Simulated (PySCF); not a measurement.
Polarisability and C₆ of Cf⁷⁸⁺ (californium, charge +78)

[Ar] 3d2, high-spin 3F determinant. Computed with PySCF 2.14 in an even-tempered Gaussian basis (16 s from 28 bohr⁻², ratio 2.5; 10 p from 37 bohr⁻², ratio 2.5; 7 d from 37 bohr⁻², ratio 2.5; 4 f from 130 bohr⁻², ratio 2.7; 3 g from 190 bohr⁻², ratio 2.7), with no relativity, point nucleus. Coupled (time-dependent) response in atomic units; α is the mean over directions.

```json
{"method": "UHF", "mean α (bohr³)": "0.001736", "C₆ (like pair)": "4.989e-05", "S(−4)": "5.948e-06"}
{"method": "PBE0", "mean α (bohr³)": "0.001729", "C₆ (like pair)": "4.951e-05", "S(−4)": "5.930e-06"}
```

S(−4) is the Cauchy moment in α(ω) = α(0) + S(−4) ω² + …

Spin-orbit coupling is absent.

α(iu) at UHF:

```
u (hartree)  α(iu) (bohr³)
          0       0.001736
       2.00       0.001712
       4.00       0.001646
       8.00       0.001431
       12.0       0.001187
       16.0      0.0009725
       20.0      0.0008038
       30.0      0.0005426
       40.0      0.0004112
       60.0      0.0002934
        100      0.0002093
```

A single London oscillator, α(iu) = α/(1 + u²/ω²), gives C₆ = (3/4) ω α². Matching the computed C₆ needs ω = 4 × 4.989e-05 / (3 × 0.001736²) = 22.1 hartree.

For an ion, C₆ is the dispersion term alone; charge-induced terms of lower order in 1/R come first.

A non-relativistic calculation at this Z misses sizeable relativistic shifts. Spin-orbit coupling is strong in this species (close to jj coupling), so the high-spin LS determinant is a model state, not a physical level.
